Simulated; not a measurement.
# Nudged elastic band run: CH$_{3}$BF$_{2}$O

Input file:

```yaml
crystal:
  periodic: [false, false, false]
  atoms:
    - { symbol: O, position_ang: [-1.124856, 0.690833, 0.942925] }
    - { symbol: B, position_ang: [-0.077214, -0.046619, 0.578557] }
    - { symbol: F, position_ang: [0.601715, -0.73512, 1.49289] }
    - { symbol: C, position_ang: [0.410033, -0.147922, -0.911548] }
    - { symbol: F, position_ang: [-0.351126, 0.590682, -1.773213] }
    - { symbol: H, position_ang: [-1.315093, 0.665531, 1.879535] }
    - { symbol: H, position_ang: [1.45548, 0.181309, -0.978854] }
    - { symbol: H, position_ang: [0.401072, -1.198704, -1.230283] }
basis:
  gaussian: { orbitals: def2-SVP }
hamiltonian:
  xc: { name: BHLYP }
neb:
  order_check: false
  images: 9
  f_tol: 0.03
  max_iterations: 29
  initial_path: idpp
  final_atoms:
    - { symbol: O, position_ang: [-0.0209757, -0.27754811, 1.59413792] }
    - { symbol: B, position_ang: [-0.37531501, 0.21501965, 0.40050253] }
    - { symbol: F, position_ang: [-1.41159704, 1.03048051, 0.30601796] }
    - { symbol: C, position_ang: [0.45546008, -0.1900735, -0.87263336] }
    - { symbol: F, position_ang: [-0.02854048, 0.38917729, -2.01499892] }
    - { symbol: H, position_ang: [-0.57314734, 0.01535023, 2.31741827] }
    - { symbol: H, position_ang: [1.50574741, 0.09854418, -0.73949605] }
    - { symbol: H, position_ang: [0.44837908, -1.28096025, -0.99093934] }
```

Command:

```bash
$ dft run input.yaml --threads 1 --pin off --max-ram 2048MiB --backend cpu --events-out ev --progress --plain --runs-dir out
```

Output, in part (warnings, iteration lines, the closing report on the highest movable image, with atoms numbered from 0):

```
NEB end point (image 0): max|allowed force component| = 3.261e-3 eV/Å (the criterion of neb.relax_end_points is 1.000e-2)
NEB end point (image 10): max|allowed force component| = 8.827e-3 eV/Å (the criterion of neb.relax_end_points is 1.000e-2)
NEB iter   1: max|band force component| = 1.165e0 eV/Å  barrier→ = 0.2322 eV  barrier← = 0.2328 eV  Δτ_max = 0.0714 Å  (292 SCF iters)
NEB iter   2: max|band force component| = 5.455e-1 eV/Å  barrier→ = 0.1312 eV  barrier← = 0.1318 eV  Δτ_max = 0.0372 Å  (278 SCF iters)
NEB iter   3: max|band force component| = 4.218e-1 eV/Å  barrier→ = 0.1227 eV  barrier← = 0.1233 eV  CI = image 5  Δτ_max = 0.0470 Å  (276 SCF iters)
NEB iter   4: max|band force component| = 1.514e-1 eV/Å  barrier→ = 0.1192 eV  barrier← = 0.1198 eV  CI = image 5  Δτ_max = 0.0214 Å  (277 SCF iters)
NEB iter   5: max|band force component| = 4.493e-2 eV/Å  barrier→ = 0.1191 eV  barrier← = 0.1196 eV  CI = image 5  Δτ_max = 0.0183 Å  (255 SCF iters)
NEB iter   6: max|band force component| = 2.559e-2 eV/Å  barrier→ = 0.1194 eV  barrier← = 0.1200 eV  CI = image 5  Δτ_max = 0.0000 Å  (499 SCF iters)
Total energy: -9234.80449364 eV, -339.3728055660 hartree
Atom 0 at    -1.257872    -0.398240     0.928433 Å, force    -0.005480    -0.007665     0.006399 eV/Å
Atom 1 at    -0.028139    -0.002243     0.592909 Å, force     0.010996     0.004587    -0.011260 eV/Å
Atom 2 at     0.808580     0.397518     1.542535 Å, force    -0.007917     0.002207    -0.000754 eV/Å
Atom 3 at     0.428575     0.007613    -0.924698 Å, force    -0.004987    -0.006664     0.001473 eV/Å
Atom 4 at     0.002979     1.192624    -1.492098 Å, force     0.006173     0.002144     0.001724 eV/Å
Atom 5 at    -1.455034    -0.321683     1.861194 Å, force     0.003356     0.000826    -0.001190 eV/Å
Atom 6 at     1.516632    -0.052920    -1.025763 Å, force     0.001792     0.000798     0.000580 eV/Å
Atom 7 at    -0.015710    -0.822678    -1.482502 Å, force    -0.003933     0.003766     0.003027 eV/Å
Dipole moment:    -0.023478    -0.345567     0.313658 e Å
```

The forces met the threshold. A vibrational analysis at the climbing image gives one clearly imaginary mode, 64i cm⁻¹: a first-order saddle point.

Final band (atoms are numbered from 1 in the order of the input):

```json
{"image": "0", "path coordinate (Å)": "0.00", "energy (eV)": "0.000", "dihedral F3–B2–C4–F5 (°)": "180"}
{"image": "1", "path coordinate (Å)": "0.39", "energy (eV)": "0.013", "dihedral F3–B2–C4–F5 (°)": "-165"}
{"image": "2", "path coordinate (Å)": "0.77", "energy (eV)": "0.047", "dihedral F3–B2–C4–F5 (°)": "-149"}
{"image": "3", "path coordinate (Å)": "1.16", "energy (eV)": "0.086", "dihedral F3–B2–C4–F5 (°)": "-131"}
{"image": "4", "path coordinate (Å)": "1.55", "energy (eV)": "0.113", "dihedral F3–B2–C4–F5 (°)": "-113"}
{"image": "5", "path coordinate (Å)": "1.93", "energy (eV)": "0.119", "dihedral F3–B2–C4–F5 (°)": "-95"}
{"image": "6", "path coordinate (Å)": "2.38", "energy (eV)": "0.105", "dihedral F3–B2–C4–F5 (°)": "-76"}
{"image": "7", "path coordinate (Å)": "2.83", "energy (eV)": "0.074", "dihedral F3–B2–C4–F5 (°)": "-57"}
{"image": "8", "path coordinate (Å)": "3.27", "energy (eV)": "0.037", "dihedral F3–B2–C4–F5 (°)": "-39"}
{"image": "9", "path coordinate (Å)": "3.72", "energy (eV)": "0.009", "dihedral F3–B2–C4–F5 (°)": "-20"}
{"image": "10", "path coordinate (Å)": "4.17", "energy (eV)": "-0.001", "dihedral F3–B2–C4–F5 (°)": "0"}
```

Time of the run: 3 min on 1 thread of Arm Neoverse V2 (shared host), peak memory 0.16 GiB.
